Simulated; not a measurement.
Reactions of `[SiH3]C[Se][SiH3]`.

Computed with an electronic-structure code on PBE0-D4/def2-TZVP structures; ΔE is electronic, products minus reactants. CCSD(T)/CBS adds triple-zeta CCSD(T) − MP2 to the extrapolated MP2 energy (def2 sets, frozen cores). This one scheme is used for every species. Functionals use def2-TZVPP. B3LYP here is the variant with VWN-RPA as its local correlation; programs differ in this. Elements past krypton have def2 core potentials. For Br, Cd, Ga, Ge, Se outer-core shells are correlated without core-valence functions, which leaves a few kJ/mol of doubt a bond. Scalar relativity is left out up to krypton. Each species was taken in one conformer, which may not be the lowest.

```csv
reaction,B2PLYP (kJ/mol),PBE0-D4 (kJ/mol),B3LYP-D4 (kJ/mol),PBE-D4 (kJ/mol),CCSD(T)/CBS(def2) (kJ/mol)
`[SiH3]C[Se][SiH3]` + `[F][GaH][Cl]` → `[SiH3][Se][GaH][Cl]` + `FC[SiH3]`,40,32,35,34,40
`[SiH3]C[Se][SiH3]` + `COB(O)F` → `COB(F)O[SiH3]` + `C[Se][SiH3]`,-99,-84,-95,-79,-92
`[SiH3]C[Se][SiH3]` + `ClB[SeH]` → `[SiH3][Se]BCl` + `[SiH3]C[SeH]`,0,2,3,3,1
`[SiH3]C[Se][SiH3]` + `[OH][Ge][OH]` → `[OH][Ge][O][SiH3]` + `[SiH3]C[SeH]`,-55,-38,-49,-33,-48
`[SiH3]C[Se][SiH3]` + `FCS` → `FCSC[SiH3]` + `[SiH3][SeH]`,-2,-4,-1,-3,-2
`[SiH3]C[Se][SiH3]` + `[OH][Cd][Br]` → `[SiH3][O][Cd][Br]` + `C[Se][SiH3]`,-117,-102,-109,-92,-108
`[SiH3]C[Se][SiH3]` + `CSCS` → `CSCS[SiH3]` + `C[Se][SiH3]`,-61,-65,-63,-65,-62
`[SiH3]C[Se][SiH3]` + `NC(=O)S` → `O=C(S)N[SiH3]` + `[SiH3]C[SeH]`,2,14,6,16,5
`[SiH3]C[Se][SiH3]` + `O[SiH2]O` → `O[SiH2]OC[SiH3]` + `[SiH3][SeH]`,66,69,63,68,74
`[SiH3]C[Se][SiH3]` + `N[SiH3]` → `N[SiH2][Se][SiH3]` + `C[SiH3]`,-131,-136,-129,-133,-131
```

Largest T1 diagnostic: 0.015, for `NC(=O)S`.

Wall times of runs on species here (4 to 13 atoms): PBE-D4/def2-TZVPP single point (26 runs), 0.65 to 5.5 s each on 2 to 4 threads; CCSD(T)/def2-TZVPP single point (26 runs), 3.6 s to 6.5 min each on 2 to 4 threads, plus one NVIDIA H100 GPU for one of the runs. They ran on various AMD EPYC and Arm Neoverse processors (where recorded). Some hosts and some GPUs were shared, and the program was a development build.
